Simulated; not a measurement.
The same redistribution along the group B, Al, Ga.

Gas-phase electronic energies from the program, PBE0-D4/def2-TZVP geometries. CCSD(T)/CBS adds triple-zeta CCSD(T) − MP2 to the extrapolated MP2 energy (def2 sets, frozen cores). For Ga outer-core shells are correlated without core-valence functions, which leaves a few kJ/mol of doubt a bond. Scalar relativity is left out up to krypton. One conformer a species, not always the lowest. Close contacts that the SMILES don't draw, and that count in the energies: Ga···O 2.20 Å in `O[Si](O)(O)[O][GaH2]`.

```tsv
reaction	MP2/CBS(def2) (kJ/mol)	CCSD(T)/CBS(def2) (kJ/mol)
`B[SiH2]N` + `C=CO[Si](O)(O)O` → `BO[Si](O)(O)O` + `C=C[SiH2]N`	-241	-230
`N[SiH2][AlH2]` + `C=CO[Si](O)(O)O` → `O[Si](O)(O)[O][AlH2]` + `C=C[SiH2]N`	-262	-247
`N[SiH2][GaH2]` + `C=CO[Si](O)(O)O` → `O[Si](O)(O)[O][GaH2]` + `C=C[SiH2]N`	-177	-165
```

Largest T1 diagnostic: 0.013, for `O[Si](O)(O)[O][GaH2]`.

Wall times of runs on species here: PBE0-D4/def2-TZVP vibrational analysis (7 runs), 69 s to 6 min each. They ran on 2 to 4 threads of various AMD EPYC and Arm Neoverse processors (where recorded), plus one NVIDIA H100 GPU for one of the runs. Some shared hosts and GPUs; development build.
